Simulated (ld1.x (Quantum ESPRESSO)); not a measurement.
**Gd (Z = 64) ultrasoft: all-electron and pseudo phase curves**

ld1.x (Quantum ESPRESSO) 7.5 input, shortened:

```
&input
   title='Gd', zed=64., rel=1, dft='PBESOL', iswitch=3,
   config='[Xe] 4f8 5d0 6s2 6p0'
 /
 &inputp
   pseudotype=3, tm=.true., lloc=-1, rcloc=2.80,
   nlcc=.true., new_core_ps=.true.,
   which_augfun='PSQ', rmatch_augfun=1.20
 /
8
5S  1  0   2.00   0.00  1.75  2.10  0.0
6S  2  0   2.00   0.00  1.75  2.10  0.0
5P  2  1   6.00   0.00  2.10  2.35  0.0
6P  3  1   0.00   0.00  2.10  2.35  0.0
5D  3  2   0.00   0.00  2.30  3.05  0.0
5D  3  2   0.00   2.95  2.30  3.05  0.0
4F  4  3   8.00   0.00  1.35  1.60  0.0
4F  4  3   0.00   0.10  1.35  1.60  0.0
 &test
   configts(1)='4f8 5s2 5p6 5d0 6s2 6p0'
 /
```

The phase is arctan(r·u′/u) with u = r·R(r), unwrapped; energies in Ry, scanned from -5 to 5 Ry. A pole is an energy at which the radial function vanishes at the test radius. The pseudo phase is shifted by a multiple of π to meet the all-electron one at the reference energy, and phase errors are pseudo minus all-electron; the curves can meet again beyond the range given. Levels narrower than the energy grid can be missing from the lists of poles.

Problem. For each channel, where are the poles, and over which energies does the pseudopotential scatter like the atom?

Solution.

```tsv
channel	radius (bohr)	reference energy (Ry)	poles, all-electron	poles, pseudo	unbroken range about the reference energy with phases within 0.05 rad	phase error 1 Ry above the reference energy (rad)
s	3.31	-0.27	-3.37, 1.51	-3.37, 1.47	below 2.7	-0.003
p	3.31	-0.09	-1.72, 2.58	-1.72, 2.46	below 3.4	-0.007
d	3.31	-0.11	0.43, 4.52	0.42, 4.24	below 1.8	-0.009
f	3.31	-0.22	-0.20, 2.77	-0.20, 2.81	below 4.0	+0.000
```

Phases in the d channel:

```csv
E (Ry),all-electron,pseudo
-5.00,1.434,1.434
-4.48,1.427,1.426
-3.96,1.417,1.417
-3.44,1.405,1.405
-2.92,1.390,1.390
-2.40,1.370,1.369
-1.88,1.341,1.340
-1.36,1.292,1.291
-0.84,1.185,1.183
-0.32,0.627,0.624
0.20,-1.410,-1.413
0.72,-1.682,-1.689
1.24,-1.846,-1.861
1.76,-2.191,-2.232
2.28,-3.635,-3.681
2.80,-4.384,-4.385
3.32,-4.564,-4.567
3.84,-4.646,-4.657
4.36,-4.699,-4.730
4.88,-4.740,-4.840
```

Timing: the calculation behind this needed 2.5 s (wall time) on one thread (processor not recorded).
